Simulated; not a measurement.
Results at the PBE0-D4/def2-TZVP geometry: HOMO–LUMO gap (B3LYP/def2-TZVPP) 4.11 eV; HOMO–LUMO gap (PBE/def2-TZVPP) 2.43 eV; HOMO energy (B3LYP/def2-TZVPP) -5.09 eV.

Each molecule was computed in one conformer, which needn't be the lowest.

Question: Which molecule gave them?
A. `[Cu][c]1ccccc1`
B. `Cn1ccn(C)[c+]1[Cu-][F]`
C. `C[O][Cu-][NH3+]`
D. `CC#[N+][Cu-][CH3]`

Answer: C. The others give `CC#[N+][Cu-][CH3]`: 4.54, 3.05, -5.28; `[Cu][c]1ccccc1`: 3.96, 2.42, -6.29; `Cn1ccn(C)[c+]1[Cu-][F]`: 5.31, 3.53, -5.87.

B3LYP here is the variant with VWN-RPA as its local correlation; programs differ in this.

Wall-clock times of runs on species here: PBE0-D4/def2-TZVP vibrational analysis (2 runs), 98 s to 3.6 min each. They ran on one NVIDIA H100 GPU, with 2 threads of AMD EPYC 7R13. Shared hosts and GPUs; development build.
